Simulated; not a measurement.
Program: an electronic-structure code.

input.yaml

```yaml
crystal:
  periodic: [false, false, false]
  atoms:
    - { symbol: O, position_ang: [-0.299966, 2.015149, -0.301903] }
    - { symbol: Se, position_ang: [0.93118, 0.74434, -0.740732] }
    - { symbol: O, position_ang: [0.873956, -0.402068, 0.729156] }
    - { symbol: S, position_ang: [-0.436558, -1.513547, 0.863801] }
    - { symbol: H, position_ang: [-1.155115, 1.683248, -0.649624] }
    - { symbol: H, position_ang: [0.086503, -2.527112, 0.099291] }
basis:
  gaussian: { orbitals: def2-SVP }
hamiltonian:
  xc: revpbe
neb:
  order_check: false
  images: 0
  f_tol: 0.05
  max_iterations: 8
  final_atoms:
    - { symbol: O, position_ang: [-0.52134898, 1.5246376, -1.10769633] }
    - { symbol: Se, position_ang: [0.77194532, 1.19892179, 0.18822424] }
    - { symbol: O, position_ang: [0.7595431, -1.95548916, 0.47269417] }
    - { symbol: S, position_ang: [0.14582163, -0.57371605, 1.27649141] }
    - { symbol: H, position_ang: [-1.23823157, 1.99575845, -0.6332967] }
    - { symbol: H, position_ang: [0.08227051, -2.19010264, -0.1964278] }
  initial_path:
    images:
      - { positions_ang: [[-0.299966, 2.015149, -0.301903], [0.93118, 0.74434, -0.740732], [0.873956, -0.402068, 0.729156], [-0.436558, -1.513547, 0.863801], [-1.155115, 1.683248, -0.649624], [0.086503, -2.527112, 0.099291]] }
      - { positions_ang: [[-0.2514426, 1.98078819, -0.27627752], [0.88386295, 0.68569574, -0.78932801], [0.76862882, -0.48931037, 0.6463314], [-0.51903348, -1.59221097, 0.75446726], [-1.13048579, 1.74309053, -0.59439232], [0.24847011, -2.32804312, 0.25918819]] }
      - { positions_ang: [[-0.20291921, 1.94642738, -0.25065203], [0.83654589, 0.62705148, -0.83792403], [0.66330164, -0.57655275, 0.5635068], [-0.60150897, -1.67087495, 0.64513352], [-1.10585658, 1.80293306, -0.53916064], [0.41043721, -2.12897423, 0.41908538]] }
      - { positions_ang: [[-0.15439581, 1.91206657, -0.22502655], [0.78922884, 0.56840722, -0.88652004], [0.55797447, -0.66379512, 0.4806822], [-0.68398445, -1.74953892, 0.53579978], [-1.08122737, 1.86277559, -0.48392896], [0.57240432, -1.92990535, 0.57898256]] }
      - { positions_ang: [[-0.27671353, 1.78292358, -0.51924981], [0.78346767, 0.77857875, -0.52827195], [0.62516401, -1.0943598, 0.47801952], [-0.40738242, -1.35759796, 0.78269699], [-1.1335621, 1.90710321, -0.5337182], [0.40902638, -2.01663778, 0.32051244]] }
      - { positions_ang: [[-0.39903126, 1.65378059, -0.81347307], [0.77770649, 0.98875027, -0.17002385], [0.69235355, -1.52492448, 0.47535685], [-0.1307804, -0.965657, 1.0295942], [-1.18589684, 1.95143083, -0.58350745], [0.24564845, -2.10337021, 0.06204232]] }
      - { positions_ang: [[-0.52134898, 1.5246376, -1.10769633], [0.77194532, 1.19892179, 0.18822424], [0.7595431, -1.95548916, 0.47269417], [0.14582163, -0.57371605, 1.27649141], [-1.23823157, 1.99575845, -0.6332967], [0.08227051, -2.19010264, -0.1964278]] }
```

Launched with:

```bash
$ dft run input.yaml --threads 2 --pin off --max-ram 3072MiB --backend cpu --events-out ev --progress --plain --runs-dir out
```

Task: Does this input run?

Result: The input was rejected before any iteration.

```
Error: 2 input errors — fix all and re-run
  1. invalid value for `neb.images`: must be ≥ 1; got 0
  2. invalid value for `neb.initial_path`: its number of entries is 7 where neb.images is 0 — a listed band holds both endpoints and every movable image in path order, neb.images + 2 = 2 entries, and is never re-spaced: set neb.images to 5, or list 2 entries
```

Time and hardware: the revPBE/def2-SVP path search behind this (6 atoms in its input) lasted 0.02 s of wall time on 2 threads of AMD EPYC 9R45 (Zen 5). The host was shared with other jobs. The program was a development build.
